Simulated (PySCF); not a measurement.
Geometry:
```json
{"atom": "C1", "x (Å)": "-3.286", "y (Å)": "-0.148", "z (Å)": "-0.164"}
{"atom": "C2", "x (Å)": "-2.141", "y (Å)": "-0.812", "z (Å)": "0.006"}
{"atom": "C3", "x (Å)": "-0.844", "y (Å)": "-0.459", "z (Å)": "-0.642"}
{"atom": "P4", "x (Å)": "0.416", "y (Å)": "-0.032", "z (Å)": "0.627"}
{"atom": "C5", "x (Å)": "-0.144", "y (Å)": "1.547", "z (Å)": "1.323"}
{"atom": "O6", "x (Å)": "0.607", "y (Å)": "-1.123", "z (Å)": "1.639"}
{"atom": "C7", "x (Å)": "1.933", "y (Å)": "0.366", "z (Å)": "-0.311"}
{"atom": "C8", "x (Å)": "2.601", "y (Å)": "-0.883", "z (Å)": "-0.867"}
{"atom": "H9", "x (Å)": "-4.201", "y (Å)": "-0.443", "z (Å)": "0.355"}
{"atom": "H10", "x (Å)": "-3.353", "y (Å)": "0.712", "z (Å)": "-0.838"}
{"atom": "H11", "x (Å)": "-2.100", "y (Å)": "-1.664", "z (Å)": "0.695"}
{"atom": "H12", "x (Å)": "-0.950", "y (Å)": "0.366", "z (Å)": "-1.365"}
{"atom": "H13", "x (Å)": "-0.429", "y (Å)": "-1.333", "z (Å)": "-1.174"}
{"atom": "H14", "x (Å)": "-0.252", "y (Å)": "2.323", "z (Å)": "0.550"}
{"atom": "H15", "x (Å)": "-1.113", "y (Å)": "1.386", "z (Å)": "1.815"}
{"atom": "H16", "x (Å)": "0.584", "y (Å)": "1.875", "z (Å)": "2.079"}
{"atom": "H17", "x (Å)": "2.599", "y (Å)": "0.871", "z (Å)": "0.410"}
{"atom": "H18", "x (Å)": "1.696", "y (Å)": "1.103", "z (Å)": "-1.098"}
{"atom": "H19", "x (Å)": "2.710", "y (Å)": "-1.635", "z (Å)": "-0.072"}
{"atom": "H20", "x (Å)": "3.598", "y (Å)": "-0.654", "z (Å)": "-1.272"}
{"atom": "H21", "x (Å)": "2.011", "y (Å)": "-1.335", "z (Å)": "-1.679"}
```

Geometry: PBE0-D3(BJ)/def2-SVP; GIAO absolute shieldings from PySCF 2.14, gas phase, non-relativistic, averaged over equivalent atoms.

At wB97X-D/pcSseg-1 (208 basis functions, 44 s wall time on 1 thread of an Arm Neoverse V2, shared host):
```tsv
atoms	σ (ppm)
C2	42.7
C1	58.3
C3	146.4
C7	157.8
C5	168.9
C8	177.9
P4	297.2
O6	242.8
H11	25.04
H9	25.87
H10	26.08
H13	28.73
H12	29.95
H17	30.00
H19/H20/H21	30.15
H14/H15/H16	30.29
H18	30.51
```

Estimate the result of repeating the calculation with PBE0/pcSseg-1.

Answers


```csv
atoms,σ at PBE0/pcSseg-1,change
C2,43.3,+0.6
C1,59.0,+0.7
C3,145.6,-0.8
C7,157.3,-0.5
C5,169.2,+0.3
C8,178.1,+0.2
P4,300.3,+3.1
O6,238.9,-3.9
H11,24.92,-0.12
H9,25.75,-0.12
H10,25.97,-0.11
H13,28.50,-0.23
H12,29.75,-0.20
H17,29.84,-0.16
H19/H20/H21,30.04,-0.11
H14/H15/H16,30.16,-0.13
H18,30.32,-0.19
```

The largest change is at O6 (P=O oxygen). Cost: 208 basis functions, 44 s wall time on 1 thread of an Arm Neoverse V2, shared host. The order of the carbon signals is the same at both levels.
